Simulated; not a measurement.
Two members of one family (Series BeMeX), computed with an electronic-structure code in the gas phase. The two geometries come from different levels. Binding counts from free atoms in the multiplicity of their measured ground term, without zero-point energy. The structures are stationary points that may keep the symmetry of their start.

First: BeMe(OMe) (singlet, charge 0, r2SCAN-D4/def2-TZVP geometry).

```xyz
10

Be   -0.129   -0.321   -0.448
C    -0.519   -1.279   -1.781
H    -0.288   -0.782   -2.728
H    -1.584   -1.532   -1.809
H     0.029   -2.227   -1.780
O     0.191    0.467    0.650
C     0.508    1.253    1.743
H     0.728    2.280    1.433
H     1.388    0.859    2.264
H    -0.324    1.282    2.455
```

```tsv
level	HOMO (eV)	LUMO (eV)	gap (eV)	binding per atom (eV)
PBE-D4/def2-SVP	-6.69	-0.05	6.64	3.98
PBE-D4/def2-TZVP	-6.73	-0.50	6.23	3.96
B3LYP-D4/6-31G	-7.78	1.54	9.31	3.84
BHLYP-D4/def2-TZVP	-9.60	0.47	10.07	3.80
ωB97X-V/def2-TZVP	-10.73	1.39	12.12	3.89
```

Second: BeMe(vinyl) (singlet, charge 0, PBE0-D4/def2-TZVP geometry).

Cartesian coordinates in Å:
```
Be 0.2105 -0.3999 -0.2520
C 1.3393 -0.6381 -1.4721
H 2.2981 -0.1607 -1.2446
H 0.9996 -0.2345 -2.4329
H 1.5452 -1.7029 -1.6313
C -0.9130 -0.1506 0.9664
C -1.2529 1.0651 1.4075
H -1.4250 -0.9792 1.4610
H -0.8176 1.9759 0.9996
H -1.9842 1.2249 2.1985
```

Question: Estimate the same table for the second.

Answer: 
```tsv
level	HOMO (eV)	LUMO (eV)	gap (eV)	binding per atom (eV)
PBE-D4/def2-SVP	-6.64	-1.58	5.06	4.05
PBE-D4/def2-TZVP	-6.71	-1.66	5.04	4.02
B3LYP-D4/6-31G	-7.27	-0.53	6.74	3.92
BHLYP-D4/def2-TZVP	-8.67	0.26	8.93	3.87
ωB97X-V/def2-TZVP	-10.13	1.39	11.52	3.94
```

Run times: 18 timed runs behind this (inputs of 10 atoms) needed 0.7 to 29 s of wall time each (median 4.6 s), on 4 threads of Arm Neoverse V1 or Intel Xeon at 2.5 GHz. For example: B3LYP-D4/6-31G single point (2 runs), 0.7 to 2.5 s each; PBE0-D4/def2-TZVP single point (2 runs), 2.7 to 4.6 s each; r2SCAN-D4/def2-TZVP relaxation, 7.5 s; PBE0-D4/def2-TZVP relaxation, 29 s. Each time covers all that its run computed. The hosts were shared, and the program was a development build.
